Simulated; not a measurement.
PBE against PBE0 for WF5(OH). Each level is taken at its own relaxed geometries (where no basis is named, def2-TZVP with def2 ECPs; DFT functionals carry a dispersion term only where D3 is named).

The structure compared is the lowest at PBE0 among those that both levels reach and that pass the checks made (modes over 15 cm⁻¹, clear bonding, no singlet with degenerate open orbitals and, where defined, T1 under 0.022 for singlets or 0.03 for open shells and <S²> within 0.1 of the pure value). Its geometry at PBE:

```xyz
8

W     -0.1695     0.2684     0.0178
F     -0.8401     1.9163    -0.5491
F      1.2281     1.2096     0.8258
F      0.7582     0.2206    -1.6114
F     -1.0957     0.3280     1.6318
F     -1.6687    -0.5183    -0.7732
O      0.5937    -1.3826     0.4190
H      1.1940    -2.0421     0.0392
```
Charge 0, spin multiplicity 1.

```
quantity                                                PBE  r2SCAN  B3LYP (VWN5)  PBE0
----------------------------------------------------  -----  ------  ------------  ----
mean F–W bond of the singlet (Å)                      1.868   1.853         1.858   ___
mean O–H bond of the singlet (Å)                      0.969   0.961         0.961   ___
mean O–W bond of the singlet (Å)                      1.862   1.847         1.844   ___
highest mode of the singlet (cm⁻¹)                     3773    3870          3874   ___
harmonic zero-point energy of the singlet (kcal/mol)  15.06   15.51         15.38   ___
```

Question: Estimate the withheld PBE0 values from the levels shown.

Answer: 
- mean F–W bond of the singlet (Å), PBE0: 1.845
- mean O–H bond of the singlet (Å), PBE0: 0.958
- mean O–W bond of the singlet (Å), PBE0: 1.830
- highest mode of the singlet (cm⁻¹), PBE0: 3938
- harmonic zero-point energy of the singlet (kcal/mol), PBE0: 15.62

PBE − PBE0: mean F–W bond of the singlet (Å) +0.023; mean O–H bond of the singlet (Å) +0.012; mean O–W bond of the singlet (Å) +0.032; highest mode of the singlet (cm⁻¹) -165; harmonic zero-point energy of the singlet (kcal/mol) -0.56.

From some starts the two end differently, for example:
- multiplicity 3: PBE gives same bonds, six-coordinate with largest angles of 167° and 165°, trans F/F, F/F, F/O (C1 minimum); PBE0 gives same bonds, six-coordinate with largest angles of 178° and 176°, trans F/F, F/F, F/O (Cs minimum, +80.0 kcal/mol above the structure compared).

Open shells are unrestricted. Singlets are unrestricted at PBE, r2SCAN, B3LYP (VWN5), PBE0. Only some starts were tried; other isomers or loose complexes may lie lower. Multiplicity 5 is left out (unconverged or unlike at the two levels, or too high above the lowest end found). Modes are matched by rank, not by symmetry. The multiplicity alone is fixed; the levels may sit in different spatial states. 

PBE0 is itself an approximate functional, so these are differences between two approximations. Differences are taken before rounding.
Like structures have the same bonds, angles within 12° and torsions within 30°; open shells and d-metal species must also agree within 0.045 Å and 12 % in the top mode, and such a diatomic may not be both longer by over 0.015 Å and stiffer by over 3 % at one level, to screen out the grossest mismatches of electronic state.
Spin–orbit coupling is left out, which matters for heavy atoms.
Bonds are judged by distance (1.2 times the sum of covalent radii, 1.32 for bridging hydrogen, 1.5 where pieces are held stiffly; atoms across a flat four-ring of two O, N, S or halogen bridges, and doubly bridged s-block atoms, are not joined).
